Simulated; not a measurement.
`FC(Cl)C(F)(F)F` + `BO` → `BOC(F)Cl` + trifluoromethane at 600 K and 1 bar (substitution at a C–C bond).

Program: an electronic-structure code. Geometries: PBE0-D4/def2-TZVP. ΔE: electronic, gas phase. CBS: MP2 limit from def2 TZ/QZ plus the TZ coupled-cluster correction, frozen cores. This one scheme is used for every species. Each species was taken in one conformer, which may not be the lowest.

```json
{"species": "`FC(Cl)C(F)(F)F`", "CCSD(T)/CBS energy (Eh)": "-935.64258", "H − E (kJ/mol)": "150.7", "S (J/(mol·K))": "425.5"}
{"species": "`BO`", "CCSD(T)/CBS energy (Eh)": "-101.80414", "H − E (kJ/mol)": "119.7", "S (J/(mol·K))": "267.1"}
{"species": "`BOC(F)Cl`", "CCSD(T)/CBS energy (Eh)": "-699.41246", "H − E (kJ/mol)": "173.1", "S (J/(mol·K))": "388.8"}
{"species": "`FC(F)F`", "CCSD(T)/CBS energy (Eh)": "-338.02896", "H − E (kJ/mol)": "97.7", "S (J/(mol·K))": "303.2"}
```

H − E and S are ideal-gas, rigid-rotor, harmonic terms from PBE0-D4/def2-TZVP, for one conformer and one mirror image of each species. 1 Eh = 2625.50 kJ/mol, R = 8.31446 J/(mol·K).

By hand: ΔE, ΔH, ΔS and ΔG.

ΔE = (-699.41246) + (-338.02896) − (-935.64258) − (-101.80414) = 0.00530 Eh = 13.9 kJ/mol. Δ(H − E) = 173.1 + 97.7 − 150.7 − 119.7 = 0.4, so ΔH = 14.3 kJ/mol. ΔS = 388.8 + 303.2 − 425.5 − 267.1 = -0.6 J/(mol·K). ΔG = 14.3 − 600 × (-0.6)/1000 = 14.7 kJ/mol.

By hand: the equilibrium constant, and the temperature at which ΔG would vanish if ΔH and ΔS stayed fixed.

log₁₀ K = −ΔG/(RT ln 10) = -1.3. ΔH and −TΔS have one sign here, so there is no such temperature.

The number of gas molecules stays the same, so ΔS is small and ΔH decides. A doubt of 5 kJ/mol in ΔE shifts log₁₀ K by 0.4 here. Other conformers and mirror images would add mixing entropy, several J/(mol·K) or more a flexible species. These are equilibria of isolated gas molecules and say nothing of rates. Largest T1 diagnostic: 0.014 (customary marks: 0.02 for closed shells, 0.045 for open ones).

ΔS is within the doubt of such terms, so its sign, and with it that verdict, could turn.

Wall-clock times of runs on species here (5 to 8 atoms): PBE0-D4/def2-TZVP relaxation (4 runs), 3.8 to 54 s each; PBE0-D4/def2-TZVP vibrational analysis (4 runs), 11 s to 3 min each. They ran on 2 to 4 threads of various Arm Neoverse and Intel Xeon processors (where recorded). Some hosts were shared with other jobs. The program was a development build.
